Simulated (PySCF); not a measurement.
H5AlN2 (SMILES [NH2][AlH][NH2]), singlet, at a GFN2-xTB geometry (such geometries of metal compounds can be far from the true shape); LC-WPBE/6-31G, TDA in PySCF.

This input is right and runs as meant.

Here is a job for PySCF.
```python
from pyscf import gto, scf, dft, tdscf

mol = gto.Mole()
mol.atom = '''
    Al   -0.24033062   -0.22120328   -0.29511260
    H    -1.07351771   -0.98807901   -1.31821987
    N    -0.00115737    1.51720609   -0.58477429
    H    -0.36851457    2.02385258   -1.38077627
    H     0.50837862    2.17184642   -0.00396319
    N     0.40486914   -1.14562478    1.08050983
    H     0.98342581   -0.79877113    1.83581583
    H     0.24854351   -2.13427544    1.23345849
'''
mol.basis = '6-31g'
mol.verbose = 4
mol.build()

mf = dft.RKS(mol)
mf.xc = 'lc_wpbe'
mf.kernel()
td = mf.TDA()
td.nstates = 5
td.kernel()
td.analyze()
```

It converges to -354.78533 Eh.

Edit:
```diff
 mf.xc = 'lc_wpbe'
+mf.max_cycle = 2
 mf.kernel()
```

Task: What does the program do after this edit?

Result: The response ran on an unconverged SCF. The run doesn't converge: `WARN: Ground state SCF is not converged`.

Edit:
```diff
 td.nstates = 5
+td.analyze()
 td.kernel()
-td.analyze()
```

Task: Predict the outcome of the edited job.

Result: td.analyze() was called ahead of td.kernel(). The run stops with an error: `TypeError: unsupported operand type(s) for *: 'NoneType' and 'float'`.

Edit:
```diff
 '''
-mol.basis = '6-31g'
+mol.basis = 'sto-3g'
 mol.build()
```

Task: Predict the outcome of the edited job.

Result: A minimal basis was used for excited states. The run ends without an error and gives excitation energies of 9.25, 9.64, 10.19, 10.59, 11.03 eV, where the correct input gives 6.54, 7.22, 7.46, 8.10, 8.45 eV.
